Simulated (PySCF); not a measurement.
Ligands exchanged one at a time, In N(CH3)2-SH. All species are isolated molecules in the gas phase. One relaxed conformer stands for each flexible species; it need not be the lowest. Strings in code marks are SMILES.

Level of theory: PBE-D3(BJ)/def2-TZVP // PBE0-D3(BJ)/def2-SVP (PySCF 2.14.0). All candidates: neutral, multiplicity 1. Excitations are Tamm–Dancoff values on a coarser integration grid. The basis has no diffuse functions, so Rydberg states are missing or too high.

```json
{
  "S1 excitation (TDA)": "2.84 eV",
  "T1 excitation (TDA)": "2.55 eV",
  "brightest of the four lowest singlets (TDA)": "4.16 eV"
}
```

Problem. Identify which member has these values.
(A) `C[N](C)[In]([SH])[N](C)C`
(B) `C[N](C)[In]([SH])[SH]`
(C) `C[N](C)[In]([N](C)C)[N](C)C`

Solution. B, `C[N](C)[In]([SH])[SH]`. The others give `C[N](C)[In]([SH])[N](C)C`: 2.80 eV, 2.50 eV, 3.96 eV; `C[N](C)[In]([N](C)C)[N](C)C`: 2.94 eV, 2.62 eV, 3.88 eV
